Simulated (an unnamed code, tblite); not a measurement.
Cost and result up the ladder for GaH2(NCS) (CH₂GaNS) (6 atoms). The state is a singlet with charge 0. Geometry: PBE0-D4/def2-SVP.

```xyz
6

Ga    0.458    0.168    1.275
H     1.572    1.242    1.426
H    -0.217   -0.744    2.338
N    -0.164   -0.059   -0.442
C    -0.562   -0.206   -1.560
S    -1.087   -0.400   -3.037
```

The unnamed code on 4 threads of Intel Xeon Platinum 8488C on a shared host; xTB runs through tblite. Times are rough, summed over both states, and most runs start from the orbitals of an earlier one. PBE0-D4/def2-TZVP serves as the yardstick here, not as an exact answer. The other state is a doublet.

The xTB rows come from tblite.

Run but left out: MP2/def2-TZVPP (charge +1 doublet: ⟨S²⟩ 0.94, where a pure state has 0.75).

Raw xTB energies of ions are shifted by several eV.

| level | functions | wall time | vertical IE (eV) | difference from PBE0-D4/def2-TZVP (eV) |
| --- | --- | --- | --- | --- |
| GFN1-xTB | 30 | – | 14.13 | 4.95 |
| GFN2-xTB | 28 | – | 13.88 | 4.70 |
| PBE-D4/def2-TZVP (with forces) | 159 | 2.4 s | 9.04 | -0.14 |
| r2SCAN-D4/def2-TZVP | 159 | 4.3 s | 9.11 | -0.07 |
| PBE0-D4/def2-TZVP | 159 | 5.2 s | 9.17 | 0.00 |
